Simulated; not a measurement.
**Nudged elastic band run: BrH5OSi**

The input (input.yaml):

```yaml
crystal:
  periodic: [false, false, false]
  atoms:
    - { symbol: Si, position_ang: [-0.370148, -0.359933, -0.063044] }
    - { symbol: H, position_ang: [-0.863384, -0.925623, 1.225209] }
    - { symbol: O, position_ang: [1.271126, 0.003082, 0.024588] }
    - { symbol: H, position_ang: [1.88305, -0.712747, 0.225511] }
    - { symbol: H, position_ang: [-1.036152, 0.929339, -0.36259] }
    - { symbol: H, position_ang: [-0.623832, -1.350605, -1.148372] }
    - { symbol: Br, position_ang: [1.983502, 2.755836, 1.606801] }
    - { symbol: H, position_ang: [1.751939, 1.553848, 0.836597] }
basis:
  gaussian: { orbitals: def2-SVP }
hamiltonian:
  xc: r2scanh
  dispersion: d4
neb:
  order_check: false
  images: 9
  f_tol: 0.05
  max_iterations: 60
  final_atoms:
    - { symbol: Si, position_ang: [-0.07217532, 0.66958318, -0.62004204] }
    - { symbol: H, position_ang: [1.30712671, -1.02104225, 2.50401752] }
    - { symbol: O, position_ang: [1.24538688, -0.31702724, -0.70526653] }
    - { symbol: H, position_ang: [1.53986522, -0.73865173, 0.10799313] }
    - { symbol: H, position_ang: [-0.30403736, 1.18626251, -1.98412603] }
    - { symbol: H, position_ang: [-1.26438559, -0.01962328, -0.06218693] }
    - { symbol: Br, position_ang: [0.30958991, 2.41085511, 0.72944624] }
    - { symbol: H, position_ang: [1.23473054, -0.27715931, 2.37486465] }
  initial_path:
    images:
      - { positions_ang: [[-0.370148, -0.359933, -0.063044], [-0.863384, -0.925623, 1.225209], [1.271126, 0.003082, 0.024588], [1.88305, -0.712747, 0.225511], [-1.036152, 0.929339, -0.36259], [-0.623832, -1.350605, -1.148372], [1.983502, 2.755836, 1.606801], [1.751939, 1.553848, 0.836597]] }
      - { positions_ang: [[-0.28731458, -0.28655144, -0.0642584], [-0.73327513, -0.7403778, 1.32467809], [1.35519478, 0.00049601, -0.05995274], [1.90854089, -0.76324109, 0.08567489], [-0.9397787, 0.98510176, -0.41843056], [-0.61528049, -1.31537696, -1.04951895], [1.84786044, 2.61506532, 1.47552004], [1.46015379, 1.3980812, 1.05098763]] }
      - { positions_ang: [[-0.20448116, -0.21316988, -0.0654728], [-0.60316625, -0.55513259, 1.42414718], [1.43926357, -0.00208999, -0.14449348], [1.93403178, -0.81373518, -0.05416122], [-0.8434054, 1.04086451, -0.47427113], [-0.60672899, -1.28014892, -0.95066589], [1.71221888, 2.47429465, 1.34423908], [1.16836857, 1.2423144, 1.26537827]] }
      - { positions_ang: [[-0.12164774, -0.13978832, -0.0666872], [-0.47305738, -0.36988739, 1.52361627], [1.52333235, -0.00467598, -0.22903422], [1.95952268, -0.86422927, -0.19399733], [-0.74703211, 1.09662727, -0.53011169], [-0.59817748, -1.24492088, -0.85181284], [1.57657731, 2.33352397, 1.21295812], [0.87658336, 1.0865476, 1.4797689]] }
      - { positions_ang: [[-0.03881431, -0.06640676, -0.0679016], [-0.3429485, -0.18464218, 1.62308536], [1.60740114, -0.00726197, -0.31357497], [1.98501357, -0.91472335, -0.33383344], [-0.65065881, 1.15239002, -0.58595225], [-0.58962598, -1.20969285, -0.75295979], [1.44093575, 2.1927533, 1.08167715], [0.58479814, 0.93078079, 1.69415953]] }
      - { positions_ang: [[0.04401911, 0.0069748, -0.069116], [-0.21283963, 0.00060302, 1.72255445], [1.69146992, -0.00984796, -0.39811571], [2.01050446, -0.96521744, -0.47366955], [-0.55428551, 1.20815278, -0.64179281], [-0.58107447, -1.17446481, -0.65410674], [1.30529419, 2.05198262, 0.95039619], [0.29301293, 0.77501399, 1.90855016]] }
      - { positions_ang: [[0.02078022, 0.13949648, -0.17930121], [0.09115364, -0.20372603, 1.87884706], [1.60225331, -0.07128382, -0.45954587], [1.91637661, -0.9199043, -0.35733702], [-0.50423588, 1.20377472, -0.91025946], [-0.7177367, -0.9434965, -0.53572278], [1.10615333, 2.12375712, 0.9062062], [0.48135645, 0.56457933, 2.00181306]] }
      - { positions_ang: [[-0.00245867, 0.27201815, -0.28948641], [0.39514691, -0.40805509, 2.03513968], [1.5130367, -0.13271967, -0.52097604], [1.82224876, -0.87459116, -0.24100448], [-0.45418625, 1.19939667, -1.1787261], [-0.85439892, -0.71252819, -0.41733881], [0.90701248, 2.19553162, 0.86201621], [0.66969998, 0.35414467, 2.09507596]] }
      - { positions_ang: [[-0.02569755, 0.40453983, -0.39967162], [0.69914018, -0.61238414, 2.19143229], [1.4238201, -0.19415553, -0.5824062], [1.72812092, -0.82927802, -0.12467195], [-0.40413662, 1.19501862, -1.44719275], [-0.99106114, -0.48155989, -0.29895485], [0.70787162, 2.26730611, 0.81782622], [0.8580435, 0.14371001, 2.18833886]] }
      - { positions_ang: [[-0.04893644, 0.53706151, -0.50985683], [1.00313345, -0.81671319, 2.34772491], [1.33460349, -0.25559138, -0.64383637], [1.63399307, -0.78396488, -0.00833941], [-0.35408699, 1.19064056, -1.71565939], [-1.12772337, -0.25059158, -0.18057089], [0.50873077, 2.33908061, 0.77363623], [1.04638702, -0.06672465, 2.28160176]] }
      - { positions_ang: [[-0.07217532, 0.66958318, -0.62004204], [1.30712671, -1.02104225, 2.50401752], [1.24538688, -0.31702724, -0.70526653], [1.53986522, -0.73865173, 0.10799313], [-0.30403736, 1.18626251, -1.98412603], [-1.26438559, -0.01962328, -0.06218693], [0.30958991, 2.41085511, 0.72944624], [1.23473054, -0.27715931, 2.37486465]] }
```

Launched with:

```bash
$ dft run input.yaml --threads 2 --pin off --max-ram 3072MiB --backend cpu --events-out ev --progress --plain --runs-dir out
```

Output, in part (warnings, iteration lines, the closing report on the highest movable image, with atoms numbered from 0):

```
NEB end point (image 0): max|allowed force component| = 2.596e-2 eV/Å (the criterion of neb.relax_end_points is 1.000e-2)
NEB end point (image 10): max|allowed force component| = 1.391e-2 eV/Å (the criterion of neb.relax_end_points is 1.000e-2)
NEB iter   1: max|band force component| = 7.755e0 eV/Å  barrier→ = 3.0227 eV  barrier← = 3.6289 eV  Δτ_max = 0.2000 Å  (269 SCF iters)
NEB iter   2: max|band force component| = 2.232e0 eV/Å  barrier→ = 1.8947 eV  barrier← = 2.5009 eV  Δτ_max = 0.2000 Å  (241 SCF iters)
NEB iter   3: max|band force component| = 1.313e0 eV/Å  barrier→ = 1.7131 eV  barrier← = 2.3194 eV  Δτ_max = 0.2000 Å  (234 SCF iters)
NEB iter   4: max|band force component| = 3.021e0 eV/Å  barrier→ = 1.6906 eV  barrier← = 2.2968 eV  Δτ_max = 0.1001 Å  (235 SCF iters)
NEB iter   5: max|band force component| = 6.738e-1 eV/Å  barrier→ = 1.6530 eV  barrier← = 2.2592 eV  Δτ_max = 0.1684 Å  (229 SCF iters)
NEB iter   6: max|band force component| = 4.436e-1 eV/Å  barrier→ = 1.6431 eV  barrier← = 2.2494 eV  CI = image 5  Δτ_max = 0.1045 Å  (223 SCF iters)
NEB iter   7: max|band force component| = 2.818e-1 eV/Å  barrier→ = 1.6347 eV  barrier← = 2.2409 eV  CI = image 5  Δτ_max = 0.1986 Å  (224 SCF iters)
NEB iter   8: max|band force component| = 6.246e-1 eV/Å  barrier→ = 1.6223 eV  barrier← = 2.2285 eV  CI = image 5  Δτ_max = 0.0999 Å  (227 SCF iters)
NEB iter   9: max|band force component| = 8.201e-1 eV/Å  barrier→ = 1.5963 eV  barrier← = 2.2026 eV  CI = image 5  Δτ_max = 0.0500 Å  (227 SCF iters)
NEB iter  10: max|band force component| = 3.094e-1 eV/Å  barrier→ = 1.5870 eV  barrier← = 2.1933 eV  CI = image 5  Δτ_max = 0.0997 Å  (219 SCF iters)
NEB iter  11: max|band force component| = 1.674e-1 eV/Å  barrier→ = 1.5807 eV  barrier← = 2.1869 eV  CI = image 5  Δτ_max = 0.1002 Å  (223 SCF iters)
NEB iter  12: max|band force component| = 2.958e-1 eV/Å  barrier→ = 1.5829 eV  barrier← = 2.1891 eV  CI = image 5  Δτ_max = 0.0499 Å  (221 SCF iters)
NEB iter  13: max|band force component| = 2.864e-1 eV/Å  barrier→ = 1.5778 eV  barrier← = 2.1841 eV  CI = image 5  Δτ_max = 0.0503 Å  (221 SCF iters)
NEB iter  14: max|band force component| = 1.783e-1 eV/Å  barrier→ = 1.5762 eV  barrier← = 2.1824 eV  CI = image 5  Δτ_max = 0.0500 Å  (218 SCF iters)
NEB iter  15: max|band force component| = 1.550e-1 eV/Å  barrier→ = 1.5761 eV  barrier← = 2.1823 eV  CI = image 5  Δτ_max = 0.0502 Å  (216 SCF iters)
NEB iter  16: max|band force component| = 1.285e-1 eV/Å  barrier→ = 1.5758 eV  barrier← = 2.1821 eV  CI = image 5  Δτ_max = 0.0500 Å  (216 SCF iters)
NEB iter  17: max|band force component| = 8.334e-2 eV/Å  barrier→ = 1.5758 eV  barrier← = 2.1820 eV  CI = image 5  Δτ_max = 0.0503 Å  (218 SCF iters)
NEB iter  18: max|band force component| = 6.644e-2 eV/Å  barrier→ = 1.5758 eV  barrier← = 2.1820 eV  CI = image 5  Δτ_max = 0.0503 Å  (213 SCF iters)
NEB iter  19: max|band force component| = 1.610e-1 eV/Å  barrier→ = 1.5758 eV  barrier← = 2.1820 eV  CI = image 5  Δτ_max = 0.0251 Å  (217 SCF iters)
NEB iter  20: max|band force component| = 7.680e-2 eV/Å  barrier→ = 1.5758 eV  barrier← = 2.1820 eV  CI = image 5  Δτ_max = 0.0500 Å  (207 SCF iters)
NEB iter  21: max|band force component| = 1.025e-1 eV/Å  barrier→ = 1.5758 eV  barrier← = 2.1820 eV  CI = image 5  Δτ_max = 0.0250 Å  (212 SCF iters)
NEB iter  22: max|band force component| = 5.649e-2 eV/Å  barrier→ = 1.5758 eV  barrier← = 2.1820 eV  CI = image 5  Δτ_max = 0.0250 Å  (206 SCF iters)
NEB iter  23: max|band force component| = 3.828e-2 eV/Å  barrier→ = 1.5758 eV  barrier← = 2.1820 eV  CI = image 5  Δτ_max = 0.0000 Å  (424 SCF iters)
Total energy: -80036.99554300 eV, -2941.3053351810 hartree
Atom 0 at     0.253761     0.158653    -0.034902 Å, force     0.001492     0.000752     0.000029 eV/Å
Atom 1 at    -0.379390     0.041771     1.550011 Å, force    -0.000279    -0.000486    -0.000966 eV/Å
Atom 2 at     1.798477    -0.166712    -0.513656 Å, force    -0.000386    -0.000527     0.001139 eV/Å
Atom 3 at     1.921173    -1.089468    -0.767389 Å, force    -0.000180    -0.000981    -0.000490 eV/Å
Atom 4 at    -0.608610     1.143441    -0.709302 Å, force    -0.002006    -0.000077    -0.000314 eV/Å
Atom 5 at    -0.394793    -1.192454    -0.166198 Å, force     0.000075     0.000085     0.000430 eV/Å
Atom 6 at     1.274914     2.200644     1.307078 Å, force    -0.000105     0.001102     0.001687 eV/Å
Atom 7 at     0.130569     0.797321     1.679058 Å, force     0.001387     0.000131    -0.001515 eV/Å
Dipole moment:    -0.341796    -0.744689    -0.198003 e Å
```

The forces met the threshold. Neighbouring images differ by up to 1.4 eV, so the band resolves the path poorly. A vibrational analysis at the climbing image gives one clearly imaginary mode, 771i cm⁻¹: a first-order saddle point. The orbitals stay closed-shell, which can raise the energy where a bond breaks towards radicals; this wasn't checked here.

Final band (atoms are numbered from 1 in the order of the input):

```json
{"image": "0", "path coordinate (Å)": "0.00", "energy (eV)": "0.00", "Si1–H2 (Å)": "1.49", "Br7–H8 (Å)": "1.45", "Si1–Br7 (Å)": "4.25"}
{"image": "1", "path coordinate (Å)": "0.97", "energy (eV)": "0.01", "Si1–H2 (Å)": "1.49", "Br7–H8 (Å)": "1.44", "Si1–Br7 (Å)": "3.97"}
{"image": "2", "path coordinate (Å)": "1.95", "energy (eV)": "0.19", "Si1–H2 (Å)": "1.49", "Br7–H8 (Å)": "1.42", "Si1–Br7 (Å)": "4.16"}
{"image": "3", "path coordinate (Å)": "2.92", "energy (eV)": "0.25", "Si1–H2 (Å)": "1.50", "Br7–H8 (Å)": "1.42", "Si1–Br7 (Å)": "4.10"}
{"image": "4", "path coordinate (Å)": "3.89", "energy (eV)": "0.42", "Si1–H2 (Å)": "1.51", "Br7–H8 (Å)": "1.45", "Si1–Br7 (Å)": "3.35"}
{"image": "5", "path coordinate (Å)": "4.87", "energy (eV)": "1.58", "Si1–H2 (Å)": "1.71", "Br7–H8 (Å)": "1.85", "Si1–Br7 (Å)": "2.65"}
{"image": "6", "path coordinate (Å)": "6.13", "energy (eV)": "0.13", "Si1–H2 (Å)": "2.55", "Br7–H8 (Å)": "2.39", "Si1–Br7 (Å)": "2.27"}
{"image": "7", "path coordinate (Å)": "7.40", "energy (eV)": "-0.54", "Si1–H2 (Å)": "3.50", "Br7–H8 (Å)": "2.96", "Si1–Br7 (Å)": "2.24"}
{"image": "8", "path coordinate (Å)": "8.67", "energy (eV)": "-0.58", "Si1–H2 (Å)": "4.19", "Br7–H8 (Å)": "3.20", "Si1–Br7 (Å)": "2.23"}
{"image": "9", "path coordinate (Å)": "9.94", "energy (eV)": "-0.59", "Si1–H2 (Å)": "3.92", "Br7–H8 (Å)": "3.20", "Si1–Br7 (Å)": "2.23"}
{"image": "10", "path coordinate (Å)": "11.20", "energy (eV)": "-0.61", "Si1–H2 (Å)": "3.81", "Br7–H8 (Å)": "3.28", "Si1–Br7 (Å)": "2.24"}
```

The run took 9.8 min on 2 threads of Arm Neoverse V1, with other jobs on the host, peak memory 0.21 GiB.
